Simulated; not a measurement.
Results of a calculation; reference values are marked as such.
Ne III, configuration 2s2 2p4 3d2 (not the ground configuration).

Level of theory: Dirac Kohn-Sham, BLYP, spin-unpolarised, spherical densities, finite nucleus; open shells fill j = l - 1/2 first; Fermi nuclear charge, rms radius 3.0055 fm (a radial shooting solver on a logarithmic mesh with Libxc functionals).

Energy parts (eV):
| part | energy |
|---|---|
| total | -1500.402 |
| kinetic | 1498.645 |
| electron-nucleus | -3682.563 |
| Hartree | 857.120 |
| exchange-correlation | -173.605 |

Orbitals (lengths in bohr, moments of r in powers of bohr; <r^-3> diverges for s and p1/2; r(max) is where P^2 peaks):
orbital  occ.  eigenvalue (eV)  <r^-3>     <r>  r(max)   <r^4>  small-component weight
2s1/2       2        -122.7084       -  0.7041  0.5764  0.6214                2.33e-04
2p1/2       2        -105.5069       -  0.6161  0.4574  0.4713                2.37e-04
2p3/2       2        -105.2169   27.77  0.6174  0.4585  0.4749                2.36e-04
3d3/2       2         -13.3761  0.2184   2.673   2.199   127.5                2.55e-05

The highest occupied level is 3d3/2 at -13.376 eV. The electron density at the nucleus is 58.66 e/bohr^3.

Empty levels of this run are not shown, since the potential may be unsettled where no density lies.

The calculation behind this took 0.11 s of wall time on one thread (processor not recorded).
